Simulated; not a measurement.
Reactions of CH8N2Si2 (`N=C[SiH2][SiH2]N`).

Isolated molecules relaxed with PBE0-D4/def2-TZVP; ΔE leaves out vibrations. CBS: MP2 limit from def2 TZ/QZ plus the TZ coupled-cluster correction, frozen cores. This one scheme is used for every species. For Br, Ge outer-core shells are correlated without core-valence functions, which leaves a few kJ/mol of doubt a bond. Scalar relativity is left out up to krypton. One conformer a species, not always the lowest.

Problem. Order these by ΔE at CCSD(T)/CBS, lowest first. (Best estimate.)
A. `N=C[SiH2][SiH2]N` + `[NH2][GeH2][NH2]` → `N[SiH2][NH][GeH2][NH2]` + `N=C[SiH3]`
B. `N=C[SiH2][SiH2]N` + CH₃OH → `CO[SiH2][SiH2]N` + `C=N`
C. `N=C[SiH2][SiH2]N` + `[NH2][GeH2][OH]` → `N[SiH2][O][GeH2][NH2]` + `N=C[SiH3]`
D. `N=C[SiH2][SiH2]N` + CH₃OH → `COC=N` + `N[SiH2][SiH3]`
E. `N=C[SiH2][SiH2]N` + `CBr` → `N=C[SiH2]CBr` + `N[SiH3]`
F. `N=C[SiH2][SiH2]N` + NH₃ → `N[SiH2][SiH2]N` + `C=N`

Solution. C (-30.3 kcal/mol), B (-19.3 kcal/mol), A (-16.8 kcal/mol), F (-9.0 kcal/mol), D (-2.9 kcal/mol), E (+2.4 kcal/mol).

Largest T1 diagnostic: 0.014, for `COC=N`.

Wall-clock times of runs on species here: PBE0-D4/def2-TZVP vibrational analysis (10 runs), 7.5 to 98 s each. They ran on 2 to 4 threads of various AMD EPYC, Arm Neoverse and Intel Xeon processors (where recorded). Some shared hosts; development build.
